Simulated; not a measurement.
Geometry (Å), basis def2-TZVPD:
```xyz
3

Au     0.00000     0.00000    -0.38971
O      0.00000     0.00000     2.67694
C      0.00000     0.00000     1.56191
```

Output of a run of the program:

```
WARN dft: RAYON_NUM_THREADS=1 ignored (pool sized by the plan → 1); use --threads N
Functional definition: r2SCANh
integrals: 0.04 GiB planned
726 factors; their error is unknown
mean field: 0.39 GiB planned
mean field evaluation 1: about -6762.0038 eV, gradient 6.9e1 eV
mean field evaluation 2: about -6743.2367 eV, gradient 1.2e2 eV
mean field evaluation 4: about -6769.3867 eV, gradient 5.1e0 eV
mean field evaluation 8: about -6769.4240 eV, gradient 2.4e-2 eV
mean field evaluation 16: about -6769.4443 eV, gradient 3.2e-5 eV
mean field -6769.44434083 eV, -248.7724910312 hartree, gradient 3.2e-5 eV, S^2 0.000000; 0 other end points of the search recorded, 0 dependent functions left out
the calculation of the forces begins
reference -6769.44435119 eV, -248.7724914122 hartree; 16, 16 occupied and 104, 104 virtual orbitals, 726 factors
Total energy: -6769.44435119 eV, -248.7724914122 hartree
Atom 0 at    -0.000000    -0.000000    -0.389709 Å, force     0.000000    -0.000000     0.729462 eV/Å
Atom 1 at     0.000000     0.000000     2.676942 Å, force     0.000000    -0.000000    -0.068845 eV/Å
Atom 2 at     0.000000     0.000000     1.561909 Å, force    -0.000000     0.000000    -0.660617 eV/Å
Dipole moment:     0.000000     0.000000    -0.016701 e Å
```

Problem. Write an input that produces this run.

Solution. Several could match; the one computed here: 
Input:
```yaml
crystal:
  periodic: [false, false, false]
  atoms:
    - {symbol: Au, position_ang: [-0.00000000, -0.00000000, -0.38970877]}
    - {symbol: O, position_ang: [0.00000000, 0.00000000, 2.67694241]}
    - {symbol: C, position_ang: [0.00000000, 0.00000000, 1.56190893]}
basis:
  gaussian:
    orbitals: def2-TZVPD
hamiltonian:
  xc: {name: r2SCANh}
total_charge: 1
output: {forces: true}
```
